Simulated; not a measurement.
The cluster Si₄C₄⁻, relaxed as a doublet with UKS r2SCAN-D4/def2-SVPD, starting from the GFN2-xTB geometry. Force threshold 0.02 eV/Å.

The relaxation made no stability test and no search for a lower SCF solution. The structure comes from a short search, and lower isomers may exist.

Start:

Cartesian coordinates in Å:
```
Si -0.7323 0.0981 1.6807
Si -1.9545 0.8895 -0.0031
Si 1.9700 -1.0885 1.3925
Si -1.1804 1.1339 -2.9303
C -0.6488 0.4863 -1.3584
C 0.6223 -0.5865 2.5589
C 0.5003 -0.1752 -0.9585
C 1.4235 -0.7575 -0.3817
```

```csv
step,energy (eV),largest force component (eV/Å),SCF passes
1,-35633.8066,2.066,78
2,-35634.0981,0.953,55
3,-35634.2985,0.943,46
4,-35634.4302,0.800,46
5,-35634.5080,0.483,47
6,-35634.6131,0.900,45
7,-35634.7078,1.268,46
8,-35634.8959,0.982,47
9,-35634.9331,0.736,48
10,-35634.9707,0.248,41
11,-35634.9870,0.204,46
13,-35635.0027,0.211,39
15 (rejected),-35635.0088,0.485,44
17,-35635.0153,0.121,37
19,-35635.0202,0.055,32
21,-35635.0210,0.028,38
23,-35635.0215,0.065,37
25,-35635.0224,0.053,34
27,-35635.0228,0.023,38
29,-35635.0229,0.023,32
30,-35635.0230,0.014,38
```

Force components are those of the run's own axes.

End:

```xyz
8

Si   -0.783    0.610    1.900
Si   -1.943    0.218   -0.329
Si    1.289   -1.356    1.237
Si   -1.471    1.441   -2.283
C    -0.358    0.340   -1.410
C     0.723   -0.123    2.366
C     0.775   -0.286   -1.030
C     1.769   -0.844   -0.451
```

Bonds formed: Si2–Si4 (atoms count from 1). The end is the same structure that another start reached, the lowest one found.

No frequencies were taken in this run, so the end may be a saddle point.

Run time 4.4 min (4 threads of Arm Neoverse V2 on a shared host).
